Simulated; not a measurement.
Nudged elastic band run: CH8ClNSi2

input.yaml

```yaml
crystal:
  periodic: [false, false, false]
  atoms:
    - { symbol: "N", position_ang: [-0.230574, 2.310634, 1.035856] }
    - { symbol: Si, position_ang: [-0.758534, 0.767936, 0.389899] }
    - { symbol: C, position_ang: [0.758727, -0.2306, -0.170426] }
    - { symbol: Si, position_ang: [0.477492, -1.962061, -0.856361] }
    - { symbol: Cl, position_ang: [-0.712314, -1.907703, -2.586857] }
    - { symbol: H, position_ang: [0.267243, 2.33398, 1.926008] }
    - { symbol: H, position_ang: [-0.895235, 3.083458, 1.00176] }
    - { symbol: H, position_ang: [-1.654879, 1.096211, -0.762693] }
    - { symbol: H, position_ang: [-1.527059, -0.10073, 1.355698] }
    - { symbol: H, position_ang: [1.431816, -0.353446, 0.700424] }
    - { symbol: H, position_ang: [1.319764, 0.367651, -0.908012] }
    - { symbol: H, position_ang: [1.77105, -2.606687, -1.245605] }
    - { symbol: H, position_ang: [-0.226997, -2.833342, 0.135109] }
basis:
  gaussian: { orbitals: def2-mTZVP }
hamiltonian:
  xc: revpbe
neb:
  order_check: false
  images: 5
  f_tol: 0.03
  max_iterations: 56
  final_atoms:
    - { symbol: "N", position_ang: [-0.88342622, 1.01410211, 1.47084372] }
    - { symbol: Si, position_ang: [-0.30517399, 1.33434311, -0.1510847] }
    - { symbol: C, position_ang: [0.90758109, -0.01681943, -0.73174341] }
    - { symbol: Si, position_ang: [0.50628803, -1.80139237, -0.28632941] }
    - { symbol: Cl, position_ang: [-1.53651873, -2.21953715, -0.60870825] }
    - { symbol: H, position_ang: [-1.63691315, 0.34026128, 1.60779553] }
    - { symbol: H, position_ang: [-1.0239591, 1.81420399, 2.08605327] }
    - { symbol: H, position_ang: [0.4134433, 2.65014545, -0.07270912] }
    - { symbol: H, position_ang: [-1.38227812, 1.44306214, -1.19713171] }
    - { symbol: H, position_ang: [1.90160281, 0.19537871, -0.29621997] }
    - { symbol: H, position_ang: [1.01713324, 0.06544354, -1.82746216] }
    - { symbol: H, position_ang: [1.26670848, -2.77210225, -1.1345236] }
    - { symbol: H, position_ang: [0.77601236, -2.08178813, 1.15601981] }
  initial_path:
    images:
      - { positions_ang: [[-0.230574, 2.310634, 1.035856], [-0.758534, 0.767936, 0.389899], [0.758727, -0.2306, -0.170426], [0.477492, -1.962061, -0.856361], [-0.712314, -1.907703, -2.586857], [0.267243, 2.33398, 1.926008], [-0.895235, 3.083458, 1.00176], [-1.654879, 1.096211, -0.762693], [-1.527059, -0.10073, 1.355698], [1.431816, -0.353446, 0.700424], [1.319764, 0.367651, -0.908012], [1.77105, -2.606687, -1.245605], [-0.226997, -2.833342, 0.135109]] }
      - { positions_ang: [[-0.34785262, 2.19529082, 0.71927417], [-0.67851341, 0.67586188, 0.55589338], [0.80390291, -0.3080966, -0.02167575], [0.44367885, -1.82988725, -0.92047235], [-0.44971061, -1.43937752, -2.66672091], [0.20366476, 2.43192359, 1.41184217], [-1.09789463, 2.86649938, 0.77391036], [-1.69646597, 0.66873254, -0.29730635], [-1.13884429, 0.23356651, 1.67726031], [1.39597354, -0.60296741, 0.84181812], [1.45166303, 0.29953944, -0.61768616], [1.62137687, -2.60839446, -1.27669961], [-0.49047843, -2.61738992, -0.16463737]] }
      - { positions_ang: [[-0.46513124, 2.07994764, 0.40269234], [-0.59849281, 0.58378776, 0.72188775], [0.84907882, -0.3855932, 0.1270745], [0.4098657, -1.69771351, -0.9845837], [-0.18710722, -0.97105204, -2.74658483], [0.14008652, 2.52986718, 0.89767634], [-1.30055426, 2.64954076, 0.54606072], [-1.73805295, 0.24125408, 0.16808029], [-0.75062958, 0.56786302, 1.99882262], [1.36013109, -0.85248882, 0.98321225], [1.58356205, 0.23142789, -0.32736033], [1.47170375, -2.61010192, -1.30779422], [-0.75395986, -2.40143784, -0.46438374]] }
      - { positions_ang: [[-0.58240986, 1.96460446, 0.08611051], [-0.51847222, 0.49171365, 0.88788213], [0.89425473, -0.4630898, 0.27582476], [0.37605255, -1.56553976, -1.04869504], [0.07549617, -0.50272655, -2.82644874], [0.07650828, 2.62781076, 0.38351051], [-1.5032139, 2.43258214, 0.31821107], [-1.77963992, -0.18622439, 0.63346694], [-0.36241487, 0.90215953, 2.32038492], [1.32428863, -1.10201024, 1.12460637], [1.71546108, 0.16331633, -0.03703449], [1.32203062, -2.61180937, -1.33888884], [-1.01744129, -2.18548576, -0.7641301]] }
      - { positions_ang: [[-0.68274865, 1.64777034, 0.54768825], [-0.44737281, 0.77259013, 0.54155985], [0.89869685, -0.31433301, -0.0600313], [0.41946437, -1.6441573, -0.79457317], [-0.46184213, -1.07499675, -2.08720191], [-0.49463219, 1.86529427, 0.79160552], [-1.3434623, 2.22645609, 0.90749181], [-1.04861218, 0.75923223, 0.39807492], [-0.70236929, 1.0824604, 1.14787938], [1.51672669, -0.66954725, 0.65099759], [1.48268513, 0.13069206, -0.63384372], [1.30358991, -2.66524033, -1.27076709], [-0.4196234, -2.15091988, -0.12408013]] }
      - { positions_ang: [[-0.78308743, 1.33093623, 1.00926599], [-0.3762734, 1.05346662, 0.19523758], [0.90313897, -0.16557622, -0.39588735], [0.4628762, -1.72277484, -0.54045129], [-0.99918043, -1.64726695, -1.34795508], [-1.06577267, 1.10277777, 1.19970052], [-1.1837107, 2.02033004, 1.49677254], [-0.31758444, 1.70468884, 0.1626829], [-1.0423237, 1.26276127, -0.02462616], [1.70916475, -0.23708427, 0.17738881], [1.24990919, 0.0980678, -1.23065294], [1.28514919, -2.71867129, -1.20264534], [0.17819448, -2.116354, 0.51596984]] }
      - { positions_ang: [[-0.88342622, 1.01410211, 1.47084372], [-0.30517399, 1.33434311, -0.1510847], [0.90758109, -0.01681943, -0.73174341], [0.50628803, -1.80139237, -0.28632941], [-1.53651873, -2.21953715, -0.60870825], [-1.63691315, 0.34026128, 1.60779553], [-1.0239591, 1.81420399, 2.08605327], [0.4134433, 2.65014545, -0.07270912], [-1.38227812, 1.44306214, -1.19713171], [1.90160281, 0.19537871, -0.29621997], [1.01713324, 0.06544354, -1.82746216], [1.26670848, -2.77210225, -1.1345236], [0.77601236, -2.08178813, 1.15601981]] }
```

Run as:

```bash
$ dft run input.yaml --threads 2 --pin off --max-ram 3072MiB --backend cpu --events-out ev --progress --plain --runs-dir out
```

Output, in part (warnings, iteration lines, the closing report on the highest movable image, with atoms numbered from 0):

```
NEB end point (image 0): max|allowed force component| = 1.072e-2 eV/Å (the criterion of neb.relax_end_points is 1.000e-2)
NEB end point (image 6): max|allowed force component| = 1.398e-2 eV/Å (the criterion of neb.relax_end_points is 1.000e-2)
NEB iter   1: max|band force component| = 2.813e2 eV/Å  barrier→ = 183.7149 eV  barrier← = 183.7313 eV  Δτ_max = 0.2000 Å  (225 SCF iters)
NEB iter   2: max|band force component| = 2.165e2 eV/Å  barrier→ = 101.2281 eV  barrier← = 101.2446 eV  Δτ_max = 0.2000 Å  (161 SCF iters)
NEB iter   3: max|band force component| = 7.435e1 eV/Å  barrier→ = 45.9259 eV  barrier← = 45.9424 eV  Δτ_max = 0.2000 Å  (164 SCF iters)
NEB iter   4: max|band force component| = 4.376e1 eV/Å  barrier→ = 31.5790 eV  barrier← = 31.5954 eV  Δτ_max = 0.2000 Å  (161 SCF iters)
NEB iter   5: max|band force component| = 2.451e1 eV/Å  barrier→ = 19.7438 eV  barrier← = 19.7602 eV  Δτ_max = 0.2000 Å  (166 SCF iters)
NEB iter   6: max|band force component| = 1.462e1 eV/Å  barrier→ = 13.3735 eV  barrier← = 13.3900 eV  Δτ_max = 0.1973 Å  (165 SCF iters)
NEB iter   7: max|band force component| = 7.665e0 eV/Å  barrier→ = 11.8261 eV  barrier← = 11.8425 eV  Δτ_max = 0.1020 Å  (158 SCF iters)
NEB iter   8: max|band force component| = 5.456e0 eV/Å  barrier→ = 10.0219 eV  barrier← = 10.0383 eV  Δτ_max = 0.1023 Å  (153 SCF iters)
NEB iter   9: max|band force component| = 4.094e0 eV/Å  barrier→ = 8.5183 eV  barrier← = 8.5348 eV  Δτ_max = 0.2000 Å  (150 SCF iters)
NEB iter  10: max|band force component| = 2.788e0 eV/Å  barrier→ = 6.6585 eV  barrier← = 6.6750 eV  Δτ_max = 0.2000 Å  (161 SCF iters)
NEB iter  11: max|band force component| = 2.315e0 eV/Å  barrier→ = 5.7109 eV  barrier← = 5.7274 eV  Δτ_max = 0.2000 Å  (147 SCF iters)
NEB iter  12: max|band force component| = 2.649e0 eV/Å  barrier→ = 4.7990 eV  barrier← = 4.8154 eV  Δτ_max = 0.2000 Å  (154 SCF iters)
NEB iter  13: max|band force component| = 2.887e0 eV/Å  barrier→ = 3.9143 eV  barrier← = 3.9308 eV  Δτ_max = 0.2000 Å  (153 SCF iters)
NEB iter  14: max|band force component| = 3.005e0 eV/Å  barrier→ = 2.8985 eV  barrier← = 2.9150 eV  Δτ_max = 0.2000 Å  (152 SCF iters)
NEB iter  15: max|band force component| = 3.028e0 eV/Å  barrier→ = 1.9346 eV  barrier← = 1.9511 eV  Δτ_max = 0.2000 Å  (150 SCF iters)
NEB iter  16: max|band force component| = 3.023e0 eV/Å  barrier→ = 1.3823 eV  barrier← = 1.3987 eV  Δτ_max = 0.2000 Å  (153 SCF iters)
NEB iter  17: max|band force component| = 3.037e0 eV/Å  barrier→ = 1.1011 eV  barrier← = 1.1175 eV  Δτ_max = 0.2000 Å  (148 SCF iters)
NEB iter  18: max|band force component| = 2.723e0 eV/Å  barrier→ = 0.9920 eV  barrier← = 1.0085 eV  Δτ_max = 0.2000 Å  (151 SCF iters)
NEB iter  19: max|band force component| = 2.657e0 eV/Å  barrier→ = 1.0774 eV  barrier← = 1.0939 eV  Δτ_max = 0.2000 Å  (141 SCF iters)
NEB iter  20: max|band force component| = 2.370e0 eV/Å  barrier→ = 0.9691 eV  barrier← = 0.9855 eV  Δτ_max = 0.1997 Å  (143 SCF iters)
NEB iter  21: max|band force component| = 1.743e0 eV/Å  barrier→ = 0.7069 eV  barrier← = 0.7234 eV  Δτ_max = 0.2000 Å  (145 SCF iters)
NEB iter  22: max|band force component| = 9.779e-1 eV/Å  barrier→ = 0.4139 eV  barrier← = 0.4303 eV  Δτ_max = 0.1994 Å  (146 SCF iters)
NEB iter  23: max|band force component| = 5.576e-1 eV/Å  barrier→ = 0.2209 eV  barrier← = 0.2373 eV  Δτ_max = 0.1981 Å  (147 SCF iters)
NEB iter  24: max|band force component| = 5.003e-1 eV/Å  barrier→ = 0.0971 eV  barrier← = 0.1136 eV  Δτ_max = 0.1401 Å  (149 SCF iters)
NEB iter  25: max|band force component| = 2.990e-1 eV/Å  barrier→ = 0.0554 eV  barrier← = 0.0718 eV  CI = image 2  Δτ_max = 0.0908 Å  (151 SCF iters)
NEB iter  26: max|band force component| = 1.701e-1 eV/Å  barrier→ = 0.0558 eV  barrier← = 0.0722 eV  CI = image 2  Δτ_max = 0.0361 Å  (150 SCF iters)
NEB iter  27: max|band force component| = 8.472e-2 eV/Å  barrier→ = 0.0557 eV  barrier← = 0.0722 eV  CI = image 2  Δτ_max = 0.0469 Å  (147 SCF iters)
NEB iter  28: max|band force component| = 5.970e-2 eV/Å  barrier→ = 0.0557 eV  barrier← = 0.0721 eV  CI = image 2  Δτ_max = 0.0634 Å  (137 SCF iters)
NEB iter  29: max|band force component| = 7.435e-2 eV/Å  barrier→ = 0.0556 eV  barrier← = 0.0720 eV  CI = image 2  Δτ_max = 0.0318 Å  (152 SCF iters)
NEB iter  30: max|band force component| = 6.691e-2 eV/Å  barrier→ = 0.0554 eV  barrier← = 0.0719 eV  CI = image 2  Δτ_max = 0.0318 Å  (154 SCF iters)
NEB iter  31: max|band force component| = 3.979e-2 eV/Å  barrier→ = 0.0551 eV  barrier← = 0.0715 eV  CI = image 2  Δτ_max = 0.0318 Å  (154 SCF iters)
NEB iter  32: max|band force component| = 4.090e-2 eV/Å  barrier→ = 0.0545 eV  barrier← = 0.0710 eV  CI = image 2  Δτ_max = 0.0159 Å  (144 SCF iters)
NEB iter  33: max|band force component| = 2.857e-2 eV/Å  barrier→ = 0.0541 eV  barrier← = 0.0706 eV  CI = image 2  Δτ_max = 0.0000 Å  (296 SCF iters)
Total energy: -30932.16589265 eV, -1136.7361299797 hartree
Atom 0 at    -0.362634     1.965250     1.394637 Å, force    -0.006660    -0.006339     0.005380 eV/Å
Atom 1 at    -0.687170     0.974226    -0.013719 Å, force     0.003004     0.001846    -0.002107 eV/Å
Atom 2 at     0.804074    -0.142848    -0.450295 Å, force     0.000746     0.004888     0.001928 eV/Å
Atom 3 at     0.519211    -2.001186    -0.480429 Å, force    -0.001027    -0.000669    -0.000122 eV/Å
Atom 4 at    -0.783020    -2.528778    -2.044739 Å, force    -0.000965     0.002479    -0.001986 eV/Å
Atom 5 at    -0.817990     1.741650     2.277348 Å, force    -0.003708     0.003730    -0.003829 eV/Å
Atom 6 at    -0.296194     2.974821     1.283932 Å, force     0.006983     0.000196    -0.001749 eV/Å
Atom 7 at    -0.962101     1.878530    -1.179634 Å, force    -0.004063    -0.005069    -0.006009 eV/Å
Atom 8 at    -1.889389     0.114584     0.256607 Å, force     0.003341     0.001661     0.008491 eV/Å
Atom 9 at     1.583957     0.056267     0.307720 Å, force    -0.000523    -0.002703     0.001715 eV/Å
Atom 10 at     1.232597     0.167478    -1.418005 Å, force     0.001761     0.000416     0.000240 eV/Å
Atom 11 at     1.788298    -2.761056    -0.712042 Å, force    -0.000037     0.000654    -0.001002 eV/Å
Atom 12 at    -0.109138    -2.473638     0.793417 Å, force     0.001148    -0.001090    -0.000951 eV/Å
Dipole moment:     0.175453     0.442132     0.397683 e Å
```

The forces met the threshold. A vibrational analysis at the climbing image gives 2 clearly imaginary modes (145i, 50i cm⁻¹): a point of higher order, so a lower path passes nearby.

Final band (atoms are numbered from 1 in the order of the input):

```tsv
image	path coordinate (Å)	energy (eV)	dihedral H9–Si2–C3–H11 (°)
0	0.00	0.000	178
1	1.37	0.021	151
2	2.75	0.054	126
3	4.12	0.021	103
4	5.50	0.017	76
5	6.87	-0.009	54
6	8.25	-0.016	38
```

The run took 7.3 min on 2 threads of Intel(R) Xeon(R) Platinum 8488C (Sapphire Rapids), with other jobs on the host, peak memory 0.21 GiB.
